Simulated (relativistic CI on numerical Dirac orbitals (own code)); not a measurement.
## Electric-dipole lines of Lv⁷⁹⁺

Calculated at this level of theory: Dirac-Coulomb-Breit CI, separate exchange-only KLI orbitals for each configuration, a model potential for QED, unscaled Slater integrals (own radial code, finite nucleus).

Configurations in the expansion (outside the closed core [Ar] 3d10): 4s2.4p6.4d, 4s2.4p6.4f, 4s2.4p5.4d2, 4s2.4p5.4d.4f, 4s.4p6.4d2, 4s.4p6.4d.4f, 4s2.4p6.5s, 4s2.4p6.5p, 4s2.4p5.4d.5s, 4s2.4p6.5d, 4s2.4p6.5f, 4s2.4p6.5g, 4s2.4p5.4d.5p, 4s.4p6.4f.5s, 4p6.4d2.4f, 4s2.4p6.6s, 4s2.4p5.4d.5d, 4p6.4d3, 4p5.4d4, 4p5.4d3.4f, 4p6.4d.4f2, 4p6.4f3, 4p5.4d2.4f2, 4p5.4d.4f3, 4p6.4f2.5s, 4s.4p6.4f2, 4s.4p5.4f3, 4s.4p6.4f.5p, 4s.4p5.4f2.5p, 4p6.4f2.5p. Double excitations out of closed p, d and f shells are left out; levels of such configurations are missing from the list, as are those of other unlisted configurations, and high levels can miss mixing partners. These lack a partner that the ground configuration has and come out too high: 4s2.4p5.4d.5s, 4s2.4p5.4d.5p, 4s2.4p5.4d.5d, 4s2.4p6.5d, 4s2.4p6.5f.

```tsv
λ vac (nm)	Lower	Upper	A (s⁻¹)	log gf	S velocity/length
0.42126	4s2.4p6.4d 2D_3/2 [1]	4s2.4p5.4d.5d 2F°_5/2 [315]	1.08e+14	0.24	0.98
0.42130	4s2.4p6.4d 2D_5/2 [2]	4s2.4p5.4d.5d 2F°_7/2 [358]	8.00e+13	0.23	0.98
0.44506	4s2.4p6.4d 2D_3/2 [1]	4s2.4p6.5f 2F°_5/2 [265]	1.19e+14	0.33	0.96
0.47281	4s2.4p6.4d 2D_5/2 [2]	4s2.4p6.5f 2F°_7/2 [266]	1.34e+14	0.55	0.96
0.53290	4s2.4p6.4f 2F°_7/2 [24]	4s2.4p6.5g 2G_9/2 [327]	2.25e+14	0.98	0.94
0.60210	4s2.4p6.4d 2D_5/2 [2]	4s2.4p5.4d.5s 2D°_5/2 [185]	5.30e+13	0.24	0.93
0.60386	4s2.4p6.4d 2D_3/2 [1]	4s2.4p5.4d.5s 2D°_3/2 [147]	6.69e+13	0.17	0.93
0.60421	4s2.4p6.4d 2D_3/2 [1]	4s2.4p5.4d.5s 2F°_5/2 [146]	5.33e+13	0.24	0.94
0.60618	4s2.4p6.4d 2D_5/2 [2]	4s2.4p5.4d.5s 2F°_7/2 [177]	5.03e+13	0.35	0.94
0.81898	4s2.4p6.4d 2D_3/2 [1]	4s2.4p5.4d2 2D°_3/2 [110]	1.08e+14	0.64	0.90
0.82166	4s2.4p6.4d 2D_5/2 [2]	4s2.4p5.4d2 2P°_3/2 [118]	6.98e+13	0.45	0.93
0.82330	4s2.4p6.4d 2D_5/2 [2]	4s2.4p5.4d2 2F°_7/2 [117]	6.96e+13	0.75	0.91
0.82433	4s2.4p6.4f 2F°_7/2 [24]	4s2.4p5.4d.4f 2G_9/2 [162]	5.99e+13	0.79	0.90
0.82548	4s2.4p6.4d 2D_5/2 [2]	4s2.4p5.4d2 2D°_5/2 [116]	7.04e+13	0.63	0.89
0.82597	4s2.4p6.4f 2F°_7/2 [24]	4s2.4p5.4d.4f 2F_7/2 [161]	5.43e+13	0.65	0.91
0.88139	4s2.4p5.4d2 2H°_11/2 [13]	4s.4p6.4d2 2G_9/2 [132]	4.67e+13	0.74	1.01
0.88195	4s2.4p5.4d2 2G°_7/2 [6]	4s.4p6.4d2 4F_5/2 [121]	5.30e+13	0.57	0.99
0.88254	4s2.4p5.4d2 4D°_3/2 [3]	4s.4p6.4d2 4F_3/2 [120]	3.19e+13	0.17	0.94
0.88448	4s2.4p5.4d2 4G°_9/2 [9]	4s.4p6.4d2 4F_7/2 [129]	4.63e+13	0.64	1.00
0.88473	4s2.4p5.4d2 4F°_7/2 [10]	4s.4p6.4d2 4F_5/2 [130]	3.51e+13	0.39	0.99
0.88477	4s2.4p5.4d2 4G°_11/2 [25]	4s.4p6.4d2 4F_9/2 [156]	4.60e+13	0.73	1.01
2.0714	4s2.4p6.4d 2D_3/2 [1]	4s2.4p6.4f 2F°_5/2 [23]	1.04e+13	0.60	0.88
2.1286	4s2.4p5.4d2 4F°_5/2 [5]	4s2.4p5.4d.4f 4G_7/2 [45]	3.51e+12	0.28	0.94
2.1424	4s2.4p5.4d2 2G°_7/2 [6]	4s2.4p5.4d.4f 2H_9/2 [44]	4.42e+12	0.48	0.99
2.1697	4s2.4p5.4d2 2H°_11/2 [13]	4s2.4p5.4d.4f 2I_13/2 [73]	3.44e+12	0.53	0.95
2.1777	4s2.4p6.4d 2D_5/2 [2]	4s2.4p5.4d2 2D°_5/2 [33]	9.16e+12	0.59	0.78
2.1928	4s2.4p6.4d 2D_5/2 [2]	4s2.4p5.4d2 2P°_3/2 [32]	6.82e+12	0.29	0.86
2.2114	4s2.4p6.4d 2D_3/2 [1]	4s2.4p5.4d2 2D°_3/2 [21]	6.84e+12	0.30	0.78
2.2631	4s2.4p6.4d 2D_5/2 [2]	4s2.4p5.4d2 2F°_7/2 [31]	3.86e+12	0.38	0.81
2.3042	4s2.4p6.4f 2F°_5/2 [23]	4s2.4p5.4d.4f 2G_7/2 [85]	8.62e+12	0.74	0.86
```

Terms are leading LS components. Brackets give the number of a level in order of energy, since labels repeat. The list gives strong lines, with weight on those to low levels, among the lowest 400 of 8273 levels, so that lines to higher ones, which can be the strongest, are missing. Levels whose partners in the same complex of configurations lie outside the list can be far off, and so can their lines. Rates are taken at the computed energies, electric ones in the length gauge. A velocity-to-length ratio far from 1 marks an uncertain rate.

At this charge energies of transitions that change n are usually good to better than 1 %, and those within a shell (Δn = 0) to a few per cent.

LS names give the leading component of a level, which can be under half, so a name can repeat, a term be missing and a line seem to break the LS rules.

The calculation behind this took 15 s (wall time) on one thread of Arm Neoverse V2. The host was shared with other jobs, which can slow a run.
